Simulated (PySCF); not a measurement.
# Stationary points of LrH₂⁺

Method: PySCF, PBE0, basis Lr Stuttgart RSC 1997 with ECP60, H def2-TZVP (scalar-relativistic core potentials, no spin–orbit coupling, density fitting).

Relaxations began from a few typed shapes. The search is not exhaustive: other isomers or separated fragments can lie lower, and high-lying points may rest on an excited occupation.

Task: Which is the lowest minimum found?
A. singlet C2v: Lr–H 1.863 Å (×2); H–Lr–H 101.0°
B. singlet D∞h: Lr–H 2.001 Å (×2); H–Lr–H 180.0°

Result: A. The others lie at 131.7 (singlet D∞h, a saddle point) kJ/mol above it.

Starts that fell apart ended at -86 kJ/mol on the same scale (coarser grid).

Formally Lr is in oxidation state +3, d0. A d0 centre has no lone pair, yet it is C2v rather than linear: covalent bonding through the d orbitals favours lower symmetry. The polar-tensor charge on Lr, 1.57, is far below the formal one.

For the lowest minimum: no spin–orbit coupling is included, which matters more the heavier the element.

Time and hardware: of two of the runs behind this (PySCF; inputs of 3 atoms), the shorter needed 20 s of wall time and the longer 39 s, on 4 threads (processor not recorded).
